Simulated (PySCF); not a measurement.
**Computed properties of W(NH)(S)(F)(OMe) (CH4FNOSW), SMILES [NH]=[W]([F])(=[S])[O]C, multiplicity 1**

W(NH)(S)(F)(OMe) (CH4FNOSW), SMILES C[O][W](=[S])([F])=[NH], multiplicity 1. The structure is a stationary point at PBE0-D3(BJ)/def2-SVP. The multiplicity is an assumed one; other spin states were not compared. The def2 effective core potentials stand for the cores of W; spin–orbit coupling is left out. One conformer was computed; it need not be the lowest. All values are computed for the isolated molecule unless a solvent is named; none is compared with measurement here.

**Structure.** All 24 harmonic modes at PBE0-D3(BJ)/def2-SVP (PySCF) are real, so it is a minimum. With heavy atoms numbered as in [W:1](=[NH:2])(=[S:4])([F:5])[O:6][CH3:7], the shortest bond between them is O6–C7 at 1.400 Å and the longest W1–S4 at 2.141 Å.

**Vibrations.** The strongest infrared lines (harmonic, unscaled, degenerate partners summed) lie at 1204 cm⁻¹ (360 km/mol, O 53 %, C 35 %, H 11 %), 536 cm⁻¹ (242 km/mol, S 39 %, H 37 %, N 13 %, W 10 %), 3660 cm⁻¹ (203 km/mol, H 92 %). The softest mode is at 61 cm⁻¹ and the zero-point energy is 37.8 kcal/mol.

**Electronic structure.** HF/def2-TZVP (PySCF) places the frontier levels at -9.93 and 1.51 eV, a gap of 11.44 eV, and gives a dipole moment of 4.00 D and a mean polarisability of 77.3 bohr³. PBE/def2-TZVP (PySCF) at the same geometry gives -6.13 and -2.61 eV, so its gap is 7.92 eV narrower. An orbital gap is neither the optical nor the fundamental gap.

**Excitations.** TDDFT-PBE0/def2-SVPD (PySCF) has S1 at 3.85 eV (322 nm, f = 0.002, dark); the most intense of the 10 singlets computed lies at 5.59 eV (f = 0.02). T1 (TDA) is at 3.28 eV. TDDFT-PBE/def2-SVPD (PySCF) puts S1 at 3.70 eV. No vertical singlet excitation falls in the visible range (under 3.1 eV).
